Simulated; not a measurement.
## Nudged elastic band run: C₂H₅NOSi

Input:

```yaml
crystal:
  periodic: [false, false, false]
  atoms:
    - { symbol: C, position_ang: [-0.874109, 0.47511, 0.801498] }
    - { symbol: "N", position_ang: [-0.790317, -0.845305, 0.94211] }
    - { symbol: C, position_ang: [0.291747, -1.363455, -0.052743] }
    - { symbol: O, position_ang: [0.959532, -0.37319, -0.909631] }
    - { symbol: Si, position_ang: [0.291379, 1.178213, -0.486957] }
    - { symbol: H, position_ang: [-1.603908, 1.01049, 1.442776] }
    - { symbol: H, position_ang: [-0.222275, -2.136137, -0.689098] }
    - { symbol: H, position_ang: [1.051614, -1.903108, 0.578483] }
    - { symbol: H, position_ang: [1.32258, 2.088409, 0.019259] }
    - { symbol: H, position_ang: [-0.343144, 1.817772, -1.642696] }
magnetization:
  spin_polarized: true
basis:
  gaussian: { orbitals: STO-3G }
hamiltonian:
  xc: pbe
neb:
  order_check: false
  images: 6
  f_tol: 0.05
  max_iterations: 43
  climbing: false
  final_atoms:
    - { symbol: C, position_ang: [-1.05852202, 0.49965614, 0.76955459] }
    - { symbol: "N", position_ang: [-1.02580198, -0.85659736, 0.8783155] }
    - { symbol: C, position_ang: [-0.02193416, -1.57366936, 0.31606923] }
    - { symbol: O, position_ang: [0.76904336, -0.58849126, -0.77779661] }
    - { symbol: Si, position_ang: [0.2763739, 1.10234445, -0.32983333] }
    - { symbol: H, position_ang: [-1.78956345, 1.07983562, 1.34710564] }
    - { symbol: H, position_ang: [-0.33334666, -2.44702535, -0.30767522] }
    - { symbol: H, position_ang: [1.752002, -0.70831463, -0.50293131] }
    - { symbol: H, position_ang: [1.5306998, 1.64864898, 0.19827251] }
    - { symbol: H, position_ang: [-0.01585179, 1.79241176, -1.58808] }
  initial_path:
    images:
      - { positions_ang: [[-0.874109, 0.47511, 0.801498], [-0.790317, -0.845305, 0.94211], [0.291747, -1.363455, -0.052743], [0.959532, -0.37319, -0.909631], [0.291379, 1.178213, -0.486957], [-1.603908, 1.01049, 1.442776], [-0.222275, -2.136137, -0.689098], [1.051614, -1.903108, 0.578483], [1.32258, 2.088409, 0.019259], [-0.343144, 1.817772, -1.642696]] }
      - { positions_ang: [[-0.88533534, 0.46225014, 0.80806903], [-0.82795943, -0.83435796, 0.95470584], [0.24354524, -1.36842438, -0.00895981], [0.96583447, -0.39959244, -0.85406885], [0.29541798, 1.14220653, -0.47546386], [-1.61965612, 1.05348875, 1.40908104], [-0.23807249, -2.13399968, -0.64557893], [1.14403038, -1.78589754, 0.39019896], [1.33239748, 2.04948552, 0.06870751], [-0.32710319, 1.76364006, -1.64368993]] }
      - { positions_ang: [[-0.89656169, 0.44939029, 0.81464005], [-0.86560185, -0.82341092, 0.96730168], [0.19534348, -1.37339377, 0.03482338], [0.97213695, -0.42599487, -0.7985067], [0.29945696, 1.10620006, -0.46397072], [-1.63540424, 1.09648751, 1.37538608], [-0.25386997, -2.13186237, -0.60205986], [1.23644677, -1.66868707, 0.20191492], [1.34221497, 2.01056205, 0.11815602], [-0.31106238, 1.70950811, -1.64468387]] }
      - { positions_ang: [[-0.90778803, 0.43653043, 0.82121108], [-0.90324428, -0.81246389, 0.97989752], [0.14714172, -1.37836315, 0.07860657], [0.97843942, -0.45239731, -0.74294454], [0.30349594, 1.07019358, -0.45247758], [-1.65115235, 1.13948626, 1.34169113], [-0.26966746, -2.12972505, -0.55854078], [1.32886315, -1.55147661, 0.01363088], [1.35203245, 1.97163857, 0.16760453], [-0.29502156, 1.65537617, -1.6456778]] }
      - { positions_ang: [[-0.93413274, 0.44003702, 0.81664774], [-0.93688499, -0.81407708, 0.97078402], [0.10233012, -1.40839378, 0.13129403], [0.95122676, -0.48315463, -0.72411106], [0.30135236, 1.05935522, -0.43003135], [-1.67767456, 1.14939278, 1.32802393], [-0.28553484, -2.17413768, -0.50405181], [1.42891858, -1.38079184, -0.14085688], [1.38176385, 1.90881571, 0.19317788], [-0.24826553, 1.65175328, -1.63787551]] }
      - { positions_ang: [[-0.97559584, 0.45991006, 0.80095002], [-0.96652399, -0.82825051, 0.93996118], [0.06090869, -1.46348564, 0.19288576], [0.89049896, -0.51826684, -0.74200624], [0.2930262, 1.07368496, -0.39663201], [-1.71497086, 1.12620706, 1.3343845], [-0.30147211, -2.26510023, -0.43859295], [1.53661305, -1.15663277, -0.26154835], [1.43140917, 1.82209347, 0.19487609], [-0.17079428, 1.69863944, -1.62127701]] }
      - { positions_ang: [[-1.01705893, 0.4797831, 0.78525231], [-0.99616298, -0.84242393, 0.90913834], [0.01948727, -1.5185775, 0.2544775], [0.82977116, -0.55337905, -0.75990142], [0.28470005, 1.0880147, -0.36323267], [-1.75226715, 1.10302134, 1.34074507], [-0.31740939, -2.35606279, -0.37313408], [1.64430753, -0.9324737, -0.38223983], [1.48105448, 1.73537122, 0.1965743], [-0.09332304, 1.7455256, -1.60467851]] }
      - { positions_ang: [[-1.05852202, 0.49965614, 0.76955459], [-1.02580198, -0.85659736, 0.8783155], [-0.02193416, -1.57366936, 0.31606923], [0.76904336, -0.58849126, -0.77779661], [0.2763739, 1.10234445, -0.32983333], [-1.78956345, 1.07983562, 1.34710564], [-0.33334666, -2.44702535, -0.30767522], [1.752002, -0.70831463, -0.50293131], [1.5306998, 1.64864898, 0.19827251], [-0.01585179, 1.79241176, -1.58808]] }
```

Launched with:

```bash
$ dft run input.yaml --threads 1 --pin off --max-ram 2048MiB --backend cpu --events-out ev --progress --plain --runs-dir out
```

Output, in part (warnings, iteration lines, the closing report on the highest movable image, with atoms numbered from 0):

```
NEB end point (image 0): max|allowed force component| = 1.112e-2 eV/Å (the criterion of neb.relax_end_points is 1.000e-2)
NEB end point (image 7): max|allowed force component| = 1.733e-2 eV/Å (the criterion of neb.relax_end_points is 1.000e-2)
NEB iter   1: max|band force component| = 7.108e0 eV/Å  barrier→ = 4.1930 eV  barrier← = 1.5194 eV  Δτ_max = 0.1980 Å  (217 SCF iters)
NEB iter   2: max|band force component| = 2.726e0 eV/Å  barrier→ = 3.2468 eV  barrier← = 0.5733 eV  Δτ_max = 0.1994 Å  (197 SCF iters)
NEB iter   3: max|band force component| = 1.401e0 eV/Å  barrier→ = 3.0897 eV  barrier← = 0.4161 eV  Δτ_max = 0.1627 Å  (194 SCF iters)
NEB iter   4: max|band force component| = 1.668e0 eV/Å  barrier→ = 3.0454 eV  barrier← = 0.3718 eV  Δτ_max = 0.0821 Å  (188 SCF iters)
NEB iter   5: max|band force component| = 7.010e-1 eV/Å  barrier→ = 3.0221 eV  barrier← = 0.3485 eV  Δτ_max = 0.0417 Å  (180 SCF iters)
NEB iter   6: max|band force component| = 4.810e-1 eV/Å  barrier→ = 3.0109 eV  barrier← = 0.3373 eV  Δτ_max = 0.0312 Å  (184 SCF iters)
NEB iter   7: max|band force component| = 2.892e-1 eV/Å  barrier→ = 3.0071 eV  barrier← = 0.3335 eV  Δτ_max = 0.0086 Å  (179 SCF iters)
NEB iter   8: max|band force component| = 1.815e-1 eV/Å  barrier→ = 3.0047 eV  barrier← = 0.3311 eV  Δτ_max = 0.0196 Å  (162 SCF iters)
NEB iter   9: max|band force component| = 1.657e-1 eV/Å  barrier→ = 3.0027 eV  barrier← = 0.3291 eV  Δτ_max = 0.0082 Å  (174 SCF iters)
NEB iter  10: max|band force component| = 4.868e-2 eV/Å  barrier→ = 3.0019 eV  barrier← = 0.3283 eV  Δτ_max = 0.0000 Å  (307 SCF iters)
Total energy: -13390.98197362 eV, -492.1095107970 hartree
Atom 0 at    -0.980790     0.486723     0.764243 Å, force     0.041338    -0.008048    -0.025506 eV/Å
Atom 1 at    -0.921537    -0.853072     0.903154 Å, force    -0.031220     0.002370     0.042183 eV/Å
Atom 2 at     0.058698    -1.544346     0.218064 Å, force     0.070336     0.041711    -0.054525 eV/Å
Atom 3 at     0.832239    -0.520162    -0.936488 Å, force    -0.010669    -0.015536    -0.023407 eV/Å
Atom 4 at     0.302294     1.111733    -0.423103 Å, force    -0.023501     0.020786    -0.003003 eV/Å
Atom 5 at    -1.686918     1.059911     1.387139 Å, force    -0.000683    -0.001934    -0.001107 eV/Å
Atom 6 at    -0.290902    -2.425948    -0.369042 Å, force     0.015040    -0.000559     0.003318 eV/Å
Atom 7 at     1.394454    -0.972057    -0.074118 Å, force    -0.056773    -0.059447     0.057197 eV/Å
Atom 8 at     1.478890     1.761888     0.155081 Å, force     0.002180     0.005245     0.002429 eV/Å
Atom 9 at    -0.103328     1.844129    -1.621929 Å, force    -0.006049     0.015411     0.002421 eV/Å
Dipole moment:     0.313728     0.375170    -0.261315 e Å
```

It converged. Neighbouring images differ by up to 1.6 eV, so the band resolves the path poorly. No image climbed, so the highest image needn't sit at the top of the path. The orbitals stay closed-shell, which can raise the energy where a bond breaks towards radicals; this wasn't checked here. Limits of this set-up: minimal basis.

Final band (atoms are numbered from 1 in the order of the input):

| image | path coordinate (Å) | energy (kJ/mol) | C3–H8 (Å) | O4–H8 (Å) |
| --- | --- | --- | --- | --- |
| 0 | 0.00 | 0.0 | 1.13 | 2.14 |
| 1 | 0.39 | 0.1 | 1.13 | 2.15 |
| 2 | 0.77 | 2.5 | 1.13 | 2.14 |
| 3 | 1.16 | 58.2 | 1.11 | 1.87 |
| 4 | 1.54 | 210.9 | 1.19 | 1.48 |
| 5 | 1.93 | 289.6 | 1.48 | 1.12 |
| 6 | 2.31 | 269.1 | 1.89 | 1.03 |
| 7 | 2.70 | 258.0 | 2.14 | 1.03 |

Time of the run: 4.9 min on 1 thread of Intel(R) Xeon(R) Platinum 8175M CPU @ 2.50GHz (Skylake/Cascade Lake) (shared host), peak memory 0.14 GiB.
